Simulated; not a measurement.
Results of a calculation; reference values are marked as such.
Excited configurations of Th: one electron is placed in a higher orbital outside [Rn] 6d1 7s2. The ground configuration is [Rn] 6d2 7s2. Code: a radial shooting solver on a logarithmic mesh with Libxc functionals. Model: Dirac Kohn-Sham, LDA (Slater exchange, Perdew-Wang correlation), spin-unpolarised, spherical densities, point nucleus; open shells are shared between the two j in proportion to 2j + 1. Excitation = E - E(ground); binding = E(ion) - E, where the ion is the core of charge +1; n* = 1/sqrt(2 binding) in atomic units, and the quantum defect is n - n*. Eigenvalue and <r> are those of j = l + 1/2.

outer orbital  excitation (eV)  binding (eV)     n*  quantum defect  eigenvalue (eV)  <r> (bohr)
5f                       0.308         6.026  1.503           3.497           -1.081       1.850
6f                       5.387         0.947  3.791           2.209           -0.421       16.22
7p                       2.226         4.107  1.820           5.180           -1.932       5.658
7d                       4.761         1.572  2.942           4.058           -0.723       10.93
7f                       5.656         0.678  4.481           2.519           -0.373       26.98

The Delta-SCF ionisation energy is 6.334 eV (NIST Atomic Spectra Database: 6.307 eV, measured). Self-interaction in the functional shifts the binding energies and quantum defects, so they are the method's values and not measured ones. Spin polarisation and multiplet splitting are left out, so open shells lie too high by an amount that depends on their filling. Sharing an open shell by 2j + 1 raises it above the true ground level by a part of the spin-orbit splitting, which enters the differences from NIST.

Beside tabulated values, note that spin-unpolarised runs miss the spin-polarisation part of the exchange energy of open shells.

Cost: 7 timed runs behind this needed 0.26 to 0.36 s of wall time each (median 0.3 s), on one thread (processor not recorded).
